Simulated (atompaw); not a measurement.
# Cutoff test, Cl, PAW (atompaw)

- Element: Cl (Z = 17)
- Generator: atompaw 4.2.0.5
- Type: PAW
- Functional: PBE
- Relativity: scalar-relativistic
- Frozen core: [Ne]
- Valence charge: 7
- Reference configuration: 3s2 3p3.5 (charge +1.5)
- Partial waves: 3s (bound): rc 1.45 bohr; 3s channel at -1.4 Ry: rc 1.45 bohr; 3p (bound): rc 1.45 bohr; 3p channel at -0.55 Ry: rc 1.45 bohr; 3d channel at 0.3 Ry: rc 1.45 bohr; 3d channel at 1.35 Ry: rc 1.45 bohr
- Local potential: vpsmatchnc scheme with l = 3 at 0.5 Ry, radius 1.35 bohr
- Core correction: smooth core density matched at 0.80 bohr
- Augmentation charge: besselshape compensation charge, radius 1.15 bohr; PAW radius 1.45 bohr; waves and projectors: custom polynom vanderbiltortho

The pseudo-atom Hamiltonian at the reference potential is diagonalised in spherical Bessel functions j_l(qr) that vanish at 20 bohr, with q² up to the cutoff. All-electron valence levels (Ry): 3s -2.8186, 3p -1.8666.

Q: How do the lowest levels (Ry) of each channel move with the cutoff, and are there ghosts?

A:

| cutoff (Ry) | s #1 | s #2 | p #1 | d #1 | f #1 | Σ f·Δε (mRy) |
| --- | --- | --- | --- | --- | --- | --- |
| 8 | -2.8036 | -0.6543 | -1.7761 | -0.4937 | -0.1475 | 346.7 |
| 12 | -2.8073 | -0.6545 | -1.8517 | -0.5397 | -0.1476 | 74.7 |
| 18 | -2.8149 | -0.6555 | -1.8659 | -0.5912 | -0.1476 | 9.9 |
| 30 | -2.8184 | -0.6560 | -1.8663 | -0.6307 | -0.1476 | 1.3 |
| 40 | -21.9357 | -2.8182 | -1.8665 | -0.6359 | -0.1476 | 0.9 |
| 50 | -37.0564 | -2.8185 | -1.8665 | -0.6361 | -0.1476 | 0.2 |
| 400 | -46.4549 | -2.8186 | -1.8666 | -0.6362 | -0.1476 | 0.0 |

Result: ghost state, extra bound levels that the all-electron valence spectrum of the same l lacks: s at -632.1 eV (a true bound ghost makes a file unfit for plane-wave use); 10 mRy is reached at 18 Ry and 1 mRy at 40 Ry.

Timing: the atompaw run behind this took 0.95 s of wall time on one thread (processor not recorded).
